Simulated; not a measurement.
Reactions of C$_{2}$H$_{6}$BFO (`CCOBF`).

Calculated with an electronic-structure code (gas phase, PBE0-D4/def2-TZVP geometries, no zero-point term in ΔE). CBS: MP2 limit from def2 TZ/QZ plus the TZ coupled-cluster correction, frozen cores. This one scheme is used for every species, atoms too. Open shells (•) are unrestricted, without spin–orbit coupling. Spin–orbit coupling would lower the free atoms: a little for B, C, F, O. For Ge, Se outer-core shells are correlated without core-valence functions, so the limit isn't a true one: a few kJ/mol of doubt a bond, and 10 to 20 or more in all where bonds break to atoms. Scalar relativity is left out up to krypton. Each species was taken in one conformer, which may not be the lowest.

Q: Order these by ΔE at CCSD(T)/CBS, lowest first. (Estimate.)
A. `CCOBF` + HCl → `CCOBCl` + H–F
B. `CCOBF` + H₂ → `COBF` + CH₄
C. `CCOBF` + `NC[SeH]` → `FB[SeH]` + `CCOCN`
D. `CCOBF` + H₂S → `FBOCS` + CH₄
E. `CCOBF` → `OBF` + `C=C`
F. `CCOBF` + `OBO` → `OBOBF` + `CCO`
G. `CCOBF` + `[OH][GeH2][OH]` → `C[CH2][GeH]([OH])[OH]` + `OBF`
H. `CCOBF` → B• + 2 C• + F• + 6 H• + O•

A: G (-80.3 kJ/mol), B (-54.3 kJ/mol), D (+10.5 kJ/mol), F (+31.1 kJ/mol), A (+51.6 kJ/mol), E (+64.7 kJ/mol), C (+77.7 kJ/mol), H (+4507.4 kJ/mol).

Largest T1 diagnostic: 0.014, for `OBOBF`.

Wall-clock times of runs on species here: PBE0-D4/def2-TZVP vibrational analysis (16 runs), 0.15 s to 5.4 min each. They ran on 2 to 4 threads of various AMD EPYC, Arm Neoverse and Intel Xeon processors (where recorded). Some shared hosts; development build.
